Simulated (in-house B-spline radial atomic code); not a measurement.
**RPA and G0W0 on r2SCAN0: Ac III (Ac2+)**

Configuration [Rn] 7s1, highest spin, mean-field start r2SCAN0. Computed with a B-spline radial code for spherical atoms: all electrons, scalar-relativistic (spin-free one-electron X2C), finite nucleus, each spin shell either full or empty, empty states to l = 9 with an (l + 1/2)⁻⁴ tail; G0W0 by contour deformation at full frequency.

Without the two-electron picture change, the correlation of inner shells comes somewhat too large for so heavy an element.

RPA overbinds a lone outer s electron by self-correlation, and G0W0 tends to as well.

Command:
```bash
python run_gw.py task.json out
```
Settings (radii: box in bohr, nucleus in fm):
```
Z                        89
electrons                87
configuration            [Rn] 7s1
hamiltonian              x2c
method                   r2scan0
lmax                     9
rms_radius               5.66974
spin_polarised           True
box_radius               17.55
intervals                68
ion_configuration        [Xe] 4f14 5d10 6s2 6p6
```

Run time, properties included: 22 s on 1 thread of Arm Neoverse N1 (shared host).

Energies (hartree):

| term | value |
| --- | --- |
| mean-field total | -25710.75099 |
| Hartree-Fock functional on these orbitals | -25704.22369 |
| direct second order | -8.6591 |
| second-order exchange | 2.1392 |
| SOSEX correction | 2.0263 |

Problem. What is the RPA correlation energy, and what remains with SOSEX?

Solution. RPA gives -7.6902 hartree (-2.41 eV per electron); RPA + SOSEX gives -5.664, and the second-order doubles -6.52 hartree (no singles). SOSEX takes back 26 % of the RPA value.

Quasi-particle levels (eV):

| level | occupied | mean field | Σx - vxc | Σc | QP weight | G0W0 |
| --- | --- | --- | --- | --- | --- | --- |
| 7s up | yes | -15.610 | -1.03 | ? | ? | ? |
| 6d up | no | -13.352 | 3.76 | -2.11 | 0.709 | -11.698 |

G0W0 = mean field + (Σx - vxc) + Σc, with Σc (partial-wave tail included) taken at the quasi-particle energy. Only the outer levels were computed. Levels of low weight are left out.

Problem. Where does G0W0 put 7s up?

Solution. At -17.955 eV, with Σc = -1.32 eV and a quasi-particle weight of 0.942. The tabulated removal energy is 17.436 ± 0.006 eV (NIST, semi-empirical); the calculation leaves out spin-orbit coupling, Breit and QED terms, and what these don't explain is the method's own error.

Problem. What does it cost to remove one electron (to [Xe] 4f14 5d10 6s2 6p6) by differences of total energies, each species on its own start (correlation terms add to the Hartree-Fock functional)?

Solution. r2SCAN0 17.253 eV, Hartree-Fock functional 16.585 eV, + RPA 17.810 eV, + RPA + SOSEX 17.324 eV, + second order 17.910 eV. Tabulated: 17.436 ± 0.006 eV (NIST, semi-empirical); the calculation leaves out spin-orbit coupling, Breit and QED terms, and what these don't explain is the method's own error.
